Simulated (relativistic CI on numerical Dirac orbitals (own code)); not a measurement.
## Level scheme of Og111+

Computed by Dirac-Coulomb-Breit CI, KLI orbitals optimised for each configuration, a model potential for QED, unscaled Slater integrals (own radial code, finite nucleus).

CI space (outside the closed core 1s2): 2s2 2p3, 2s 2p4, 2p5, 2s2 2p2 3s, 2s2 2p2 3p, 2s2 2p2 3d, 2p4 3s, 2s 2p3 3s, 2s2 2p2 4s, 2p4 3p, 2s2 2p 3s2, 2s2 2p2 4p, 2p4 3d, 2s 2p3 3p, 2s2 2p2 4d, 2s2 2p2 4f, 2s2 2p 3s 3p, 2s 2p3 3d, 2s2 2p 3s 3d, 2s2 2p2 5s, 2s2 2p2 5p, 2s2 2p 3p2, 2s2 2p2 5d, 2s2 2p2 5f, 2s2 2p2 5g, 2s2 2p 3p 3d, 2s2 2p 3d2, 2s 2p2 3s2, 2s 2p3 4s, 2s 2p2 3s 3p, 2s 2p3 4p, 2s 2p3 4d, 2s 2p2 3s 3d, 2s 2p3 4f, 2s 2p2 3p2, 2s 2p2 3p 3d. Levels of other configurations are missing.

The lowest level is 2s2 2p3 2P°_3/2, with 50 % of that term; Hund's rules for 2s2 2p3 give 4S° with J = 3/2, of which the calculation keeps J, while another term leads.

```
No.        Configuration  Term    J   E (eV)    %  Lifetime (s)
  1              2s2 2p3   2P°  3/2      0.0   50              
  2              2s2 2p3   4S°  3/2  15156.8   56      4.03e-14
  3              2s2 2p3   2D°  5/2  15163.0  100      1.84e-13
  4              2s2 2p3   2P°  1/2  15292.2  100      7.43e-14
  5           2s 2p4(3P)    4P  5/2  15692.0   67      1.69e-15
  6           2s 2p4(1S)    2S  1/2  15916.3   66      5.23e-16
  7           2s 2p4(3P)    2P  3/2  15921.8   55      2.68e-16
  8           2p2(3P) 3s    4P  1/2  20455.5   45      3.41e-16
  9           2p2(1S) 3p   2P°  1/2  20621.4   48      2.40e-14
 10           2p2(1S) 3p   2P°  3/2  25088.6   37      3.09e-15
 11           2p2(1S) 3d    2D  3/2  25232.0   44      5.11e-16
 12           2p2(1S) 3d    2D  5/2  26055.7   38      9.77e-17
 13              2s2 2p3   2P°  3/2  30579.7   50      1.07e-14
 14           2s 2p4(3P)    4P  3/2  30969.8   88      5.31e-16
 15           2s 2p4(1D)    2D  5/2  30996.7   67      5.39e-16
 16           2s 2p4(1D)    2D  3/2  31169.1   59      2.27e-16
 17           2s 2p4(3P)    2P  1/2  31175.0   66      2.25e-16
 18                  2p5   2P°  3/2  31784.9   99      1.82e-16
 19           2p2(3P) 4s    4P  1/2  32182.5   45      5.17e-16
 20           2p2(1S) 4p   2P°  1/2  32247.0   48      8.18e-16
 21           2p2(1S) 4p   2P°  3/2  34068.4   37      3.93e-15
 22           2p2(1S) 4d    2D  3/2  34124.2   44      7.57e-16
 23           2p2(1S) 4d    2D  5/2  34477.8   38      2.21e-16
 24           2p2(1S) 4f   2F°  5/2  34496.9   43      4.15e-16
 25           2p2(1S) 4f   2F°  7/2  34654.5   39      4.39e-16
 26           2p2(3P) 3s    4P  3/2  35674.6   88      5.97e-16
 27           2p2(1D) 3s    2D  5/2  35678.9   66      5.35e-16
 28           2p2(3P) 3s    2P  1/2  35694.3   67      2.59e-16
 29           2p2(1D) 3s    2D  3/2  35699.0   64      2.71e-16
 30           2p2(3P) 3p   4D°  3/2  35822.9   51      2.30e-14
 31           2p2(3P) 3p   4P°  1/2  35823.0   50      2.14e-14
 32           2p2(1D) 3p   2F°  5/2  35823.1   51      2.67e-14
 33           2p2(3P) 3p   2P°  3/2  35972.2   42      6.08e-15
 34  2s 2p3(2P°)<3P°> 3s   4P°  5/2  36140.7   50      6.73e-16
 35  2s 2p3(2P°)<3P°> 3s   2P°  3/2  36216.7   33      2.78e-16
 36  2s 2p3(2P°)<3P°> 3p    2D  5/2  36315.2   28      1.86e-16
 37  2s 2p3(2P°)<3P°> 3p    4P  3/2  36328.4   30      4.51e-16
 38  2s 2p3(2P°)<1P°> 3s   2P°  1/2  36345.8   44      1.69e-16
 39  2s 2p3(2P°)<1P°> 3s   2P°  3/2  36385.2   42      2.74e-16
 40  2s 2p3(2P°)<1P°> 3p    2P  1/2  36504.9   37      1.27e-16
 41  2s 2p3(2P°)<1P°> 3p    2D  3/2  36506.3   37      1.76e-16
 42           2p2(3P) 5s    4P  1/2  37277.3   45      9.15e-16
 43           2p2(1S) 5p   2P°  1/2  37308.5   48      1.10e-15
 44           2p2(1S) 5p   2P°  3/2  38215.9   37      4.77e-15
 45           2p2(1S) 5d    2D  3/2  38242.6   44      1.21e-15
 46           2p2(1S) 5d    2D  5/2  38424.0   38      4.25e-16
 47           2p2(1S) 5f   2F°  5/2  38433.8   43      7.93e-16
 48           2p2(1S) 5f   2F°  7/2  38515.3   39      8.30e-16
 49           2p2(1S) 5g    2G  7/2  38516.2   42      1.39e-15
 50           2p2(1S) 5g    2G  9/2  38563.4   39      1.45e-15
 51           2p2(3P) 3p   4D°  5/2  40294.5   49      2.92e-15
 52           2p2(1D) 3p   2F°  7/2  40294.6   66      2.97e-15
 53           2p2(3P) 3p   2D°  3/2  40297.8   51      2.94e-15
 54           2p2(1D) 3p   2P°  1/2  40297.9   38      2.93e-15
 55           2p2(1D) 3p   2D°  5/2  40356.7   68      2.93e-15
 56           2p2(3P) 3p   4S°  3/2  40356.9   37      2.92e-15
 57           2p2(1D) 3p   2P°  1/2  40414.0   87      2.57e-15
 58           2p2(1D) 3d    2F  5/2  40466.8   46      6.97e-16
 59           2p2(3P) 3d    4F  3/2  40474.5   42      1.76e-16
 60           2p2(1D) 3d    2G  7/2  40477.0   59      1.29e-15
 61           2p2(3P) 3d    4D  1/2  40494.2   68      2.03e-16
 62           2p2(3P) 3d    2D  5/2  40497.0   39      6.04e-17
 63           2p2(1D) 3d    2D  3/2  40502.4   49      6.78e-17
 64           2p2(1D) 3d    2P  1/2  40526.0   39      7.00e-17
 65  2s 2p3(2P°)<3P°> 3p    4D  7/2  40759.7   52      3.16e-15
 66  2s 2p3(2P°)<3P°> 3p    2P  3/2  40788.1   33      1.02e-15
 67  2s 2p3(2P°)<3P°> 3p    4P  5/2  40822.3   40      1.15e-15
 68  2s 2p3(2P°)<3P°> 3p    2P  1/2  40838.7   42      6.21e-16
 69  2s 2p3(2P°)<3P°> 3d   4D°  5/2  40935.8   29      6.39e-16
 70  2s 2p3(2P°)<3P°> 3d   2F°  7/2  40942.8   30      1.00e-15
```

Energies count from the lowest computed level; ° marks odd parity; lifetimes are radiative, by E1, M1, E2, M2 decay to levels of this space only. Percentages are summed over parent terms; the parents shown are those of the largest component, closed shells are left out there, and <> holds an intermediate term.

The mean weight of the leading LS term, summed over parents, in these 70 levels is 51 %, and that of the leading jj configuration (from the same eigenvectors) 100 %, so jj coupling describes them better and the LS labels are nominal.

At this charge energies of transitions that change n are usually good to better than 1 %, and those within a shell (Δn = 0) to a few per cent.

LS names give the leading component of a level, which can be under half, so a name can repeat, a term be missing and a line seem to break the LS rules.

Timing: the calculation behind this took 3.1 s of wall time on one thread (processor not recorded).
